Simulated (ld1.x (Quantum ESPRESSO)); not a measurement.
PBE RRKJ dataset for einsteinium (Es), fully relativistic all-electron reference.

Input for ld1.x (Quantum ESPRESSO) 7.5:

```
&input
   title='Es', zed=99., rel=2, dft='PBE', iswitch=3,
   config='[Rn] 5f11 6d0 7s0 7p0', rel_dist='average',
   nld=7, rlderiv=3.95, eminld=-5.0, emaxld=5.0, deld=0.02
 /
 &inputp
   pseudotype=2, tm=.false., rho0=0.01, lloc=0,
   nlcc=.false.,
   file_pseudopw='Es.UPF', file_wfcaegen='ae.wfc', file_wfcncgen='nc.wfc', file_beta='beta', file_chi='chi'
 /
4
6P  2  1   6.00   0.00  2.00  2.00  0.0
6D  3  2   0.00   0.00  3.65  3.65  0.0
5F  4  3  11.00   0.00  1.50  1.50  0.0
7S  1  0   0.00   0.00  2.85  2.85  0.0
 &test
   configts(1)='5f11 6p6 6d0 7s0 7p0'
 /
```

Command:

```bash
ld1.x < Es.in > Es.out
```

Resulting log (shortened: banner, matrices, multipoles, cross overlaps and the repeated all-electron block are left out):

```
Program LD1 v.7.5
     --------------------------- All-electron run ----------------------------

     Es
     dirac relativistic calculation

     atomic number is 99.00
     dft =PBE   lsd =0 sic =0 latt =0  beta=0.20 tr2=1.0E-14
     Exchange-correlation= PBE
                           (   1   4   3   4   0   0   0)
     mesh =1297 r(mesh) =  99.97100 a.u. xmin = -7.00 dx = 0.01250
     1 Ry =  13.60569312 eV, c = 137.03599908

     n l j   nl                  e(Ry)          e(Ha)          e(eV)
     Spin orbit split results
     1 0 0.5 1S 1( 2.00)    -10215.3207     -5107.6603   -138986.5182
     2 0 0.5 2S 1( 2.00)     -1963.6776      -981.8388    -26717.1948
     2 1 0.5 2P 1( 2.00)     -1896.7308      -948.3654    -25806.3373
     2 1 1.5 2P 1( 4.00)     -1488.2444      -744.1222    -20248.5968
     3 0 0.5 3S 1( 2.00)      -507.6636      -253.8318     -6907.1147
     3 1 0.5 3P 1( 2.00)      -477.4546      -238.7273     -6496.1008
     3 1 1.5 3P 1( 4.00)      -381.5108      -190.7554     -5190.7187
     4 0 0.5 4S 1( 2.00)      -135.3954       -67.6977     -1842.1485
     4 1 0.5 4P 1( 2.00)      -121.5381       -60.7690     -1653.6096
     4 1 1.5 4P 1( 4.00)       -95.6125       -47.8063     -1300.8746
     3 2 1.5 3D 1( 4.00)      -335.5562      -167.7781     -4565.4745
     3 2 2.5 3D 1( 6.00)      -317.0150      -158.5075     -4313.2093
     5 0 0.5 5S 1( 2.00)       -31.7317       -15.8658      -431.7316
     5 1 0.5 5P 1( 2.00)       -26.0765       -13.0382      -354.7889
     5 1 1.5 5P 1( 4.00)       -19.4290        -9.7145      -264.3453
     4 2 1.5 4D 1( 4.00)       -74.1631       -37.0815     -1009.0403
     4 2 2.5 4D 1( 6.00)       -69.5439       -34.7719      -946.1929
     6 0 0.5 6S 1( 2.00)        -5.3187        -2.6594       -72.3651
     5 2 1.5 5D 1( 4.00)       -11.2625        -5.6312      -153.2340
     5 2 2.5 5D 1( 6.00)       -10.2792        -5.1396      -139.8555
     4 3 2.5 4F 1( 6.00)       -41.2818       -20.6409      -561.6674
     4 3 3.5 4F 1( 8.00)       -40.0072       -20.0036      -544.3261
     6 1 0.5 6P 1( 2.00)        -3.6569        -1.8285       -49.7552
     6 1 1.5 6P 1( 4.00)        -2.6384        -1.3192       -35.8978
     5 3 2.5 5F 1( 4.71)        -1.4575        -0.7288       -19.8304
     5 3 3.5 5F 1( 6.29)        -1.3257        -0.6629       -18.0372
     6 2 1.5 6D 1( 0.00)        -0.9962        -0.4981       -13.5545
     6 2 2.5 6D 1( 0.00)        -0.9395        -0.4697       -12.7821
     7 0 0.5 7S 1( 0.00)        -1.1448        -0.5724       -15.5753
     7 1 0.5 7P 1( 0.00)        -0.8298        -0.4149       -11.2905
     7 1 1.5 7P 1( 0.00)        -0.7064        -0.3532        -9.6114
     Averaged results
     1 0     1S 1( 2.00)    -10215.3207     -5107.6603   -138986.5182
     2 0     2S 1( 2.00)     -1963.6776      -981.8388    -26717.1948
     2 1     2P 1( 6.00)     -1624.4065      -812.2033    -22101.1770
     3 0     3S 1( 2.00)      -507.6636      -253.8318     -6907.1147
     3 1     3P 1( 6.00)      -413.4921      -206.7460     -5625.8461
     4 0     4S 1( 2.00)      -135.3954       -67.6977     -1842.1485
     4 1     4P 1( 6.00)      -104.2544       -52.1272     -1418.4529
     3 2     3D 1(10.00)      -324.4315      -162.2157     -4414.1154
     5 0     5S 1( 2.00)       -31.7317       -15.8658      -431.7316
     5 1     5P 1( 6.00)       -21.6448       -10.8224      -294.4931
     4 2     4D 1(10.00)       -71.3916       -35.6958      -971.3318
     6 0     6S 1( 2.00)        -5.3187        -2.6594       -72.3651
     5 2     5D 1(10.00)       -10.6725        -5.3363      -145.2069
     4 3     4F 1(14.00)       -40.5535       -20.2767      -551.7581
     6 1     6P 1( 6.00)        -2.9779        -1.4890       -40.5170
     5 3     5F 1(11.00)        -1.3822        -0.6911       -18.8057
     6 2     6D 1( 0.00)        -0.9622        -0.4811       -13.0911
     7 0     7S 1( 0.00)        -1.1448        -0.5724       -15.5753
     7 1     7P 1( 0.00)        -0.7476        -0.3738       -10.1711

     final scf error:  7.0E-15 reached in  32 iterations

     Etot =  -68012.721486 Ry,  -34006.360743 Ha, -925360.217003 eV

     Ekin =   87537.389215 Ry,   43768.694607 Ha, 1191006.854443 eV
     Encl = -179435.471176 Ry,  -89717.735588 Ha,-2441343.956204 eV
     Eh   =   24986.022759 Ry,   12493.011379 Ha,  339952.158019 eV
     Exc  =   -1100.662283 Ry,    -550.331142 Ha,  -14975.273261 eV

     normalization and overlap integrals

     s(1S/1S) =  1.000000  <r> =   0.0122  <r2> =    0.0002  r(max) =   0.0070
     s(2S/2S) =  1.000000  <r> =   0.0502  <r2> =    0.0031  r(max) =   0.0431
     s(2P/2P) =  1.000000  <r> =   0.0402  <r2> =    0.0021  r(max) =   0.0307
     s(2P/2P) =  1.000000  <r> =   0.0515  <r2> =    0.0032  r(max) =   0.0400
     s(3S/3S) =  1.000000  <r> =   0.1313  <r2> =    0.0199  r(max) =   0.1231
     s(3P/3P) =  1.000000  <r> =   0.1228  <r2> =    0.0178  r(max) =   0.1127
     s(3P/3P) =  1.000000  <r> =   0.1430  <r2> =    0.0238  r(max) =   0.1326
     s(4S/4S) =  1.000000  <r> =   0.2835  <r2> =    0.0909  r(max) =   0.2705
     s(4P/4P) =  1.000000  <r> =   0.2808  <r2> =    0.0899  r(max) =   0.2671
     s(4P/4P) =  1.000000  <r> =   0.3193  <r2> =    0.1158  r(max) =   0.3027
     s(3D/3D) =  1.000000  <r> =   0.1227  <r2> =    0.0177  r(max) =   0.1020
     s(3D/3D) =  1.000000  <r> =   0.1285  <r2> =    0.0193  r(max) =   0.1059
     s(5S/5S) =  1.000000  <r> =   0.5780  <r2> =    0.3737  r(max) =   0.5515
     s(5P/5P) =  1.000000  <r> =   0.5964  <r2> =    0.3997  r(max) =   0.5655
     s(5P/5P) =  1.000000  <r> =   0.6776  <r2> =    0.5156  r(max) =   0.6407
     s(4D/4D) =  1.000000  <r> =   0.3133  <r2> =    0.1130  r(max) =   0.2915
     s(4D/4D) =  1.000000  <r> =   0.3243  <r2> =    0.1209  r(max) =   0.2989
     s(6S/6S) =  1.000000  <r> =   1.2785  <r2> =    1.8284  r(max) =   1.1675
     s(5D/5D) =  1.000000  <r> =   0.7429  <r2> =    0.6271  r(max) =   0.6821
     s(5D/5D) =  1.000000  <r> =   0.7709  <r2> =    0.6753  r(max) =   0.6993
     s(4F/4F) =  1.000000  <r> =   0.3076  <r2> =    0.1101  r(max) =   0.2509
     s(4F/4F) =  1.000000  <r> =   0.3129  <r2> =    0.1137  r(max) =   0.2573
     s(6P/6P) =  1.000000  <r> =   1.4272  <r2> =    2.2944  r(max) =   1.2584
     s(6P/6P) =  1.000000  <r> =   1.6987  <r2> =    3.2552  r(max) =   1.4805
     s(5F/5F) =  1.000000  <r> =   1.1261  <r2> =    1.5668  r(max) =   0.8436
     s(5F/5F) =  1.000000  <r> =   1.1687  <r2> =    1.7002  r(max) =   0.8542
     s(6D/6D) =  1.000000  <r> =   2.5954  <r2> =    7.8066  r(max) =   2.0748
     s(6D/6D) =  1.000000  <r> =   2.7337  <r2> =    8.6441  r(max) =   2.1812
     s(7S/7S) =  1.000000  <r> =   3.2623  <r2> =   11.8532  r(max) =   2.9443
     s(7P/7P) =  1.000000  <r> =   3.8743  <r2> =   16.7486  r(max) =   3.4638
     s(7P/7P) =  1.000000  <r> =   4.4187  <r2> =   21.7783  r(max) =   4.0244

     ------------------------ End of All-electron run ------------------------

     --------------------- Generating NC pseudopotential ---------------------

      Generating local pot.: lloc=0, matching radius rcloc =   2.8500

     Fully relativistic calculation: |psi|^2

     Wfc 6P LC norm =  0.99969139 SC norm =  0.00030860 missing  0.00000000

     Wfc 6P LC norm =  0.99978552 SC norm =  0.00021447 missing  0.00000002

     Wfc 6D LC norm =  0.99991568 SC norm =  0.00008427 missing  0.00000005

     Wfc 6D LC norm =  0.99992521 SC norm =  0.00007370 missing  0.00000109

     Wfc 5F LC norm =  0.99950805 SC norm =  0.00049195 missing  0.00000000

     Wfc 5F LC norm =  0.99953592 SC norm =  0.00046406 missing  0.00000002

      Wfc   6P  rcut= 2.024  Estimated cut-off energy=       44.75 Ry
      This function has    0 nodes for 0 < r <    2.024

      Wfc   6P  rcut= 2.024  Estimated cut-off energy=       43.92 Ry
      This function has    0 nodes for 0 < r <    2.024

      Wfc   6D  rcut= 3.687  Estimated cut-off energy=       17.44 Ry
      This function has    0 nodes for 0 < r <    3.687

      Wfc   6D  rcut= 3.687  Estimated cut-off energy=       17.39 Ry
      This function has    0 nodes for 0 < r <    3.687

      Wfc   5F  rcut= 1.499  Estimated cut-off energy=      132.40 Ry
      This function has    0 nodes for 0 < r <    1.499

      Wfc   5F  rcut= 1.499  Estimated cut-off energy=      132.21 Ry
      This function has    0 nodes for 0 < r <    1.499

     ------------------- End of pseudopotential generation -------------------

     Computing logarithmic derivative in   3.94974
     Computing logarithmic derivative in   3.94974
     Computing the partial wave expansion
       no projector for channel:   0
     R is outside the sphere for l=    1 j= 0.50
     R is outside the sphere for l=    1 j= 1.50
     R is outside the sphere for l=    2 j= 1.50
     R is outside the sphere for l=    2 j= 2.50
     R is outside the sphere for l=    3 j= 2.50
     R is outside the sphere for l=    3 j= 3.50

     ---------------------- Testing the pseudopotential ----------------------

     Es
     dirac relativistic calculation

     atomic number is 99.00   valence charge is 19.00
     dft =PBE   lsd =0 sic =0 latt =0  beta=0.20 tr2=1.0E-14
     mesh =1297 r(mesh) =  99.97100 xmin = -7.00 dx = 0.01250

     n l  j  nl             e AE (Ry)       e PS (Ry)    De AE-PS (Ry)
     4 3 2.5 5F   1( 4.71)       -1.45751       -1.45751        0.00000
     4 3 3.5 5F   1( 6.29)       -1.32571       -1.32571        0.00000
     2 1 0.5 6P   1( 2.00)       -3.65694       -3.65694       -0.00000
     2 1 1.5 6P   1( 4.00)       -2.63844       -2.63844       -0.00000
     3 2 1.5 6D   1( 0.00)       -0.99624       -0.99624       -0.00000
     3 2 2.5 6D   1( 0.00)       -0.93947       -0.93947        0.00000
     1 0 0.5 7S   1( 0.00)       -1.14476       -1.14477        0.00000
     3 1 0.5 7P   1( 0.00)       -0.82984       -0.74785       -0.08199  !
     3 1 1.5 7P   1( 0.00)       -0.70643       -0.67302       -0.03340  !

     eps = 5.1E-15  iter =  9

     Etot =  -68012.721486 Ry,  -34006.360743 Ha, -925360.217003 eV
     Etotps =  -222.381294 Ry,    -111.190647 Ha,   -3025.651638 eV

     Ekin =     186.178399 Ry,      93.089200 Ha,    2533.086170 eV
     Encl =    -355.338524 Ry,    -177.669262 Ha,   -4834.626914 eV
     Ehrt =     196.328002 Ry,      98.164001 Ha,    2671.178547 eV
     Ecxc =     -23.303320 Ry,     -11.651660 Ha,    -317.057822 eV
     Epseu=    -226.245851 Ry,    -113.122925 Ha,   -3078.231618 eV

     ---------------------- End of pseudopotential test ----------------------
```

Generation and configuration tests took about 3.3 s on one core of a shared server CPU.
